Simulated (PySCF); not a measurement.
OS₂, SMILES [O-][S+]=S. Atoms are numbered in the order given.

```xyz
3

S     -0.1648    -1.2788     0.0000
S      0.4425     0.5004     0.0000
O     -0.5553     1.5567     0.0000
```

Coordinates come from a PBE0-D3(BJ)/def2-TZVP optimisation.

The numbers are results of PBE/def2-TZVPD run with PySCF, not measurements.

Mulliken values depend strongly on the basis, most of all with diffuse functions as here. Atomic charges (e):

```json
[
 {"atom": "S1", "IAO": "…", "meta-Löwdin": "-0.21", "Mulliken": "-0.10"},
 {"atom": "S2", "IAO": "…", "meta-Löwdin": "0.84", "Mulliken": "0.40"},
 {"atom": "O3", "IAO": "…", "meta-Löwdin": "-0.63", "Mulliken": "-0.30"}
]
```

### Question
Complete the blanks. (The exact figures need the calculation; the answer reports its results.)

### Answer

- S1, IAO: -0.26
- S2, IAO: 0.97
- O3, IAO: -0.71
